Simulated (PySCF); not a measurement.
Molecule: `InChI=1S/C4H7NSi/c1-3-4-6-5-2/h2,6H2,1H3`.

Atom-mapped SMILES (the numbers label the heavy atoms): `[CH2:1]=[N:2][SiH2:3][C:4]#[C:5][CH3:6]` (H(Xn): hydrogen on atom n). Ha(C1) is cis to Si3; Hb(C1) is trans to Si3.

Spin–spin couplings on one PBE0-D3(BJ)/def2-SVP geometry, PySCF, gas phase, non-relativistic, equivalent pairs averaged (spin–dipole term only in couplings to heteroatoms); isotopes ²⁹Si, ¹H, ¹³C; basis pcJ-1.

Problem. How do the couplings (Hz) change with the functional? Times are CPU seconds on 1 thread of an Intel Xeon Platinum 8259CL, shared host.

Solution. 
```
functional  functions  ¹J(Si3,H(Si3))  ¹J(C1,Hb(C1))  ¹J(C4,C5)  ¹J(C1,Ha(C1))  ¹J(C6,H(C6))  ¹J(Si3,C4)  ¹J(C5,C6)  core-s
       LDA        236          -207.3          143.6      138.9          130.4         104.3       -68.3       51.2      39
       PBE        236          -229.0          168.7      146.1          153.2         126.1       -77.2       62.6      45
       KT2        236          -262.8          182.7      130.0          163.3         133.6       -71.9       50.6      47
      PBE0        236          -237.6          174.6      152.6          159.7         130.8       -88.5       68.7      63
     B97-2        236          -246.4          168.9      150.8          155.0         124.5      -101.4       68.2      49
 BHandHLYP        236          -267.9          198.3      171.8          183.3         149.9      -105.3       82.9      55
 CAM-B3LYP        236          -250.1          182.3      157.0          167.3         136.1       -91.2       70.9      73
``` Left out for a near triplet instability: HF/pcJ-1.
